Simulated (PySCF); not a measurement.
C2H6BF3OSi.
Geometry (PBE0-D3(BJ)/def2-SVP, Å), atoms numbered from 1 in this order:
```xyz
14
C2H6BF3OSi angstrom
F      2.675    0.908    1.421
C      2.301   -0.370    1.472
F      3.371   -1.101    1.722
F      1.456   -0.502    2.495
O      1.754   -0.776    0.313
B      0.597   -0.264   -0.245
C     -0.303    0.809    0.412
Si    -1.822    0.014    1.225
H      0.323   -0.779   -1.302
H     -0.723    1.462   -0.372
H      0.192    1.431    1.172
H     -2.608   -0.748    0.207
H     -2.688    1.088    1.797
H     -1.417   -0.919    2.316
```

The computed photoelectron lines, unassigned: B 1s: 197.38 eV; C 1s: 290.41 (area 1), 300.14 (area 1) eV; O 1s: 540.27 eV; F 1s: 694.43 eV; Si 1s: 1846.82 eV; Si 2p3/2: 107.06 eV.

The calculation used PySCF 2.14.0, delta-SCF UKS SCAN, pcX-2 on the ionised atom, pcseg-1 elsewhere, spin-free X2C. Geometry: PBE0-D3(BJ)/def2-SVP, one conformer, isolated molecule.

Problem. Order the carbon atoms by C 1s binding energy.

Solution. 290.41 eV: C7 (sp3 carbon bound to silicon); 300.14 eV: C2 (CF3 carbon). The listed C 1s values span 9.73 eV, from C7 (bonded to 2 H, B and Si) to C2 (bonded to 3 F and O).

Bonded neighbours of each site: F1/F3/F4: C; C2: 3 F and O; O5: C and B; B6: O, C and H; C7: 2 H, B and Si; Si8: C and 3 H.

Problem. Express the binding energy of Si 1s of Si8 in atomic units and per mole.

Solution. 1846.82 eV = 67.8694 Eh = 178191 kJ/mol.

Topologically equivalent atoms share the value of their first member; where this conformer doesn't relate them by symmetry, their own values could differ. For 2p shells one spin-free hole was relaxed; a mean-field spin–orbit operator and the ground-state splitting of the three 2p orbitals were then diagonalised within the shell. The shell's mean is (2 × 2p3/2 + 2p1/2)/3, and the degeneracies 2j + 1 give areas of 2:1. 2p1/2 minus 2p3/2 (ligand field included): Si 0.62 eV.

Run time: the PySCF run behind this (14 atoms in its input) took 74 s of wall time on one thread of Arm Neoverse V2, with a peak memory of 0.6 GiB. The host was shared with other jobs, which can slow a run.
